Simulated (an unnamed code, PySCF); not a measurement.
Energy difference R1 → P1 + P2, each structure at its B3LYP-D3(BJ)/def2-TZVP stationary point, reached from a drawn start (curvature not checked).
R1, Cl4MoO (SMILES [O]=[Mo]([Cl])([Cl])([Cl])[Cl]) (charge 0, multiplicity 1):
```xyz
6

Mo     0.102    -0.001     0.000
Cl    -0.463     0.009     2.228
Cl    -0.465    -0.003    -2.228
O      1.753    -0.012    -0.001
Cl    -0.449     2.231    -0.006
Cl    -0.479    -2.225     0.006
```
P1, Cl3MoO (SMILES [O]=[Mo]([Cl])([Cl])[Cl]) (charge 0, multiplicity 2):
```xyz
5

Mo     0.01591     0.14887     0.14940
O      1.13228     1.01111     1.02457
Cl     1.26321    -1.18809    -1.18257
Cl    -1.19502     1.35640    -1.33237
Cl    -1.21628    -1.32830     1.34097
```
P2: Cl atom, charge 0, multiplicity 2.

```csv
level,reaction energy (kcal/mol),cost
HF/def2-SVP,-11.04,-
HF/def2-TZVPP,-9.27,-
HF/def2-QZVPP,-8.21,-
SVWN5/def2-TZVPP,77.99,×1
PBE/def2-TZVPP,59.87,×1
BLYP/def2-TZVPP,52.10,×1
revPBE/def2-TZVPP,53.58,×1
r2SCAN/def2-TZVPP,57.21,×2
B97M-V/def2-TZVPP,56.18,×3
B3LYP/def2-TZVPP,44.53,×2
PBE0/def2-TZVPP,47.72,×2
BHLYP/def2-TZVPP,29.60,×3
M06-2X/def2-TZVPP,41.30,-
CAM-B3LYP/def2-TZVPP,39.93,×3
wB97X-V/def2-TZVPP,43.06,×7
wB97M-V/def2-TZVPP,44.86,×8
B2PLYP/def2-TZVPP,49.78,×3
MP2/def2-SVP,66.10,-
MP2/def2-TZVPP,65.38,-
MP2/def2-QZVPP,68.23,×9
SCS-MP2/def2-SVP,59.09,-
SCS-MP2/def2-TZVPP,57.82,-
SCS-MP2/def2-QZVPP,60.58,-
CCSD/def2-SVP,30.08,-
CCSD/def2-TZVPP,32.26,-
CCSD(T)/def2-SVP,39.45,×5
CCSD(T)/def2-TZVPP,43.03,×70*
```

P less R. No zero-point or thermal terms; singlets are restricted closed shells; open shells are unrestricted; no spin–orbit coupling. The spin states of the d-block species are the ones drawn and need not be the lowest.

Frozen-core correlation throughout.

Doubts at one or more of the structures used: a spin-contaminated determinant (HF/def2-SVP, MP2/def2-SVP, SCS-MP2/def2-SVP, CCSD/def2-SVP, CCSD(T)/def2-SVP).

Programs: the unnamed code with Gaussian orbitals; PySCF for M06-2X. Each number belongs to the level named beside it. Elements past Kr take the def2 small-core potentials, without spin–orbit coupling.

Costs are rough ratios of core time to PBE/def2-TZVPP (about 25 s over the structures, on one shared machine); a dash marks a level with no comparable run of its own. A star marks coupled-cluster runs past 200 virtual orbitals, where the program's memory plan changes under this machine's limit, so their costs aren't comparable with smaller runs.
